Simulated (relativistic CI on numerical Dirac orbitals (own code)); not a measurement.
At³³⁺: computed level list

Computed by Dirac-Coulomb-Breit CI, orbitals from a KLI potential per configuration, model QED (radiative potential, 1s self-energy scaled to tabulated hydrogen-like ionisation energies), unscaled Slater integrals (own radial code, finite nucleus).

CI space (outside the closed core [Ar] 3d10 4p6 4d10): 4s2 4f6, 4s2 4f5 5s, 4s2 4f5 5p, 4s 4f7, 4s2 4f5 6s. Levels of other configurations are missing.

| No. | Configuration | Term | J | E (eV) | % | Next component (%) | Lifetime (s) |
| --- | --- | --- | --- | --- | --- | --- | --- |
| 41 | 4s2 4f6 | 5G | 2 | 25.3813 | 57 | 16 3F | 9.99e-05 |
| 42 | 4s2 4f6 | 3O | 10 | 25.6100 | 43 | 39 5L | 3.36e-04 |
| 43 | 4s2 4f6 | 5F | 2 | 25.7753 | 21 | 21 5P | 2.49e-04 |
| 44 | 4s2 4f6 | 5H | 3 | 26.2889 | 31 | 26 5D | 1.52e-04 |
| 45 | 4s2 4f6 | 3H | 5 | 26.5012 | 34 | 29 5H | 1.77e-04 |
| 46 | 4s2 4f6 | 5D | 3 | 26.7510 | 20 | 20 3F | 2.77e-04 |
| 47 | 4s2 4f6 | 3N | 9 | 27.2144 | 36 | 31 5L | 3.74e-04 |
| 48 | 4s2 4f6 | 5H | 6 | 27.2547 | 31 | 18 5K | 2.94e-04 |
| 49 | 4s2 4f6 | 5H | 4 | 27.3325 | 25 | 20 5F | 2.00e-04 |
| 50 | 4s2 4f6 | 5F | 5 | 27.5621 | 28 | 23 3I | 1.22e-04 |
| 51 | 4s2 4f6 | 3M | 8 | 27.6436 | 41 | 15 3K | 1.85e-04 |
| 52 | 4s2 4f6 | 3P | 1 | 27.6819 | 44 | 36 5D | 1.08e-04 |
| 53 | 4s2 4f6 | 5G | 6 | 27.7579 | 32 | 17 5L | 9.53e-05 |
| 54 | 4s2 4f6 | 3O | 11 | 27.9425 | 68 | 32 3N | 6.24e-04 |
| 55 | 4s2 4f6 | 3I | 7 | 28.1844 | 22 | 21 5K | 2.68e-04 |
| 56 | 4s2 4f6 | 3O | 12 | 28.4731 | 61 | 39 1Q | 1.23e+00 |
| 57 | 4s2 4f6 | 5D | 4 | 28.6287 | 41 | 24 3F | 2.58e-04 |
| 58 | 4s2 4f6 | 5G | 5 | 28.6744 | 28 | 22 5I | 2.17e-04 |
| 59 | 4s2 4f6 | 5I | 7 | 29.0433 | 26 | 19 3K | 3.63e-04 |
| 60 | 4s2 4f6 | 5P | 1 | 29.0630 | 38 | 28 5D | 8.83e-05 |
| 61 | 4s2 4f6 | 5K | 9 | 29.1904 | 46 | 21 3M | 2.03e-04 |
| 62 | 4s2 4f6 | 5H | 3 | 29.6039 | 23 | 16 5F | 1.15e-04 |
| 63 | 4s2 4f6 | 3H | 4 | 29.6753 | 38 | 20 5G | 2.55e-04 |
| 64 | 4s2 4f6 | 3K | 6 | 30.1595 | 36 | 26 5I | 1.95e-04 |
| 65 | 4s2 4f6 | 3K | 7 | 30.3448 | 38 | 23 5H | 1.76e-04 |
| 66 | 4s2 4f6 | 3H | 4 | 30.3775 | 22 | 16 5G | 1.34e-04 |
| 67 | 4s2 4f6 | 3M | 8 | 30.4997 | 52 | 18 5K | 2.56e-04 |
| 68 | 4s2 4f6 | 3H | 5 | 30.6549 | 25 | 23 3I | 2.84e-04 |
| 69 | 4s2 4f6 | 3N | 10 | 30.6668 | 52 | 26 1N | 9.36e-04 |
| 70 | 4s2 4f6 | 5D | 2 | 30.7990 | 21 | 19 3D | 1.04e-04 |
| 71 | 4s2 4f6 | 5H | 6 | 30.9893 | 26 | 16 3I | 1.97e-04 |
| 72 | 4s2 4f6 | 5D | 0 | 31.2237 | 50 | 30 3P | 6.72e-05 |
| 73 | 4s2 4f6 | 3G | 5 | 31.2867 | 27 | 21 5F | 2.06e-04 |
| 74 | 4s2 4f6 | 5G | 3 | 31.2951 | 41 | 28 3G | 1.30e-04 |
| 75 | 4s2 4f6 | 3H | 4 | 31.5720 | 25 | 19 5G | 9.71e-05 |
| 76 | 4s2 4f6 | 3G | 3 | 31.7453 | 25 | 23 3D | 1.33e-04 |
| 77 | 4s2 4f6 | 3K | 7 | 31.7486 | 29 | 25 3L | 3.00e-04 |
| 78 | 4s2 4f6 | 1H | 5 | 31.9108 | 18 | 16 5K | 1.00e-04 |
| 79 | 4s2 4f6 | 5D | 2 | 31.9163 | 20 | 17 3D | 1.94e-04 |
| 80 | 4s2 4f6 | 3M | 9 | 31.9203 | 53 | 34 1M | 1.41e-03 |
| 81 | 4s2 4f6 | 3K | 8 | 31.9552 | 31 | 18 5I | 2.91e-04 |
| 82 | 4s2 4f6 | 3I | 6 | 32.3307 | 30 | 16 1I | 1.44e-04 |
| 83 | 4s2 4f6 | 1D | 2 | 32.5293 | 22 | 17 3P | 1.20e-04 |
| 84 | 4s2 4f6 | 3K | 8 | 32.6170 | 59 | 28 3L | 3.73e-04 |
| 85 | 4s2 4f6 | 1G | 4 | 32.6343 | 29 | 14 3H | 1.65e-04 |
| 86 | 4s2 4f6 | 5P | 3 | 32.7940 | 22 | 20 3F | 1.57e-04 |
| 87 | 4s2 4f6 | 3G | 4 | 32.8577 | 21 | 17 3F | 1.10e-04 |
| 88 | 4s2 4f6 | 3F | 4 | 33.0549 | 20 | 17 3H | 7.76e-05 |
| 89 | 4s2 4f6 | 3K | 7 | 33.2414 | 36 | 28 3I | 1.64e-04 |
| 90 | 4s2 4f6 | 3F | 2 | 33.4406 | 41 | 17 5F | 6.86e-05 |
| 91 | 4s2 4f6 | 3I | 5 | 33.5655 | 39 | 28 3H | 1.37e-04 |
| 92 | 4s2 4f6 | 3H | 6 | 33.7832 | 26 | 19 5G | 9.91e-05 |
| 93 | 4s2 4f6 | 5P | 1 | 33.8468 | 35 | 24 3P | 1.34e-04 |
| 94 | 4s2 4f6 | 3L | 9 | 33.8689 | 64 | 20 1M | 3.79e-04 |
| 95 | 4s2 4f6 | 3O | 10 | 33.9233 | 32 | 30 3M | 1.03e-04 |
| 96 | 4s2 4f6 | 3K | 6 | 34.1955 | 40 | 18 3I | 2.55e-04 |
| 97 | 4s2 4f6 | 3H | 6 | 34.7461 | 45 | 16 3K | 2.06e-04 |
| 98 | 4s2 4f6 | 3D | 3 | 34.7538 | 25 | 21 5D | 2.64e-04 |
| 99 | 4s2 4f6 | 3F | 3 | 35.1903 | 25 | 18 5F | 8.94e-05 |
| 100 | 4s2 4f6 | 3M | 9 | 35.2463 | 46 | 26 1M | 1.30e-04 |
| 101 | 4s2 4f6 | 3L | 7 | 35.2820 | 34 | 29 5H | 1.10e-04 |
| 102 | 4s2 4f6 | 3D | 2 | 35.2990 | 22 | 19 3P | 8.81e-05 |
| 103 | 4s2 4f6 | 3F | 4 | 35.3229 | 45 | 14 3H | 1.28e-04 |
| 104 | 4s2 4f6 | 1L | 8 | 35.6950 | 23 | 22 5I | 1.11e-04 |
| 105 | 4s2 4f6 | 5F | 1 | 35.7091 | 30 | 26 3P | 7.23e-05 |
| 106 | 4s2 4f6 | 3G | 5 | 35.7602 | 32 | 21 3H | 1.54e-04 |
| 107 | 4s2 4f6 | 3H | 6 | 35.9317 | 26 | 23 5G | 9.37e-05 |
| 108 | 4s2 4f6 | 3P | 0 | 36.0027 | 67 | 29 1S | 2.24e-04 |
| 109 | 4s2 4f6 | 3G | 4 | 36.0762 | 25 | 22 5I | 1.09e-04 |
| 110 | 4s2 4f6 | 3H | 5 | 36.1724 | 21 | 20 3I | 1.91e-04 |

Energies count from the lowest computed level; lifetimes are radiative, by E1, M1, E2, M2 decay to levels of this space only.

The mean weight of the leading LS term, summed over parents, in these 70 levels is 34 %, and that of the leading jj configuration (from the same eigenvectors) 64 %, so jj coupling describes them better and the LS labels are nominal.

At this charge energies of transitions that change n are usually good to better than 1 %, and those within a shell (Δn = 0) to a few per cent. Terms inside the open d or f shell come out 10 to 20 % too wide with unscaled integrals.

LS names give the leading component of a level, which can be under half, so a name can repeat, a term be missing and a line seem to break the LS rules.

Run time: the run behind this needed 1.1 s on one thread (processor not recorded).
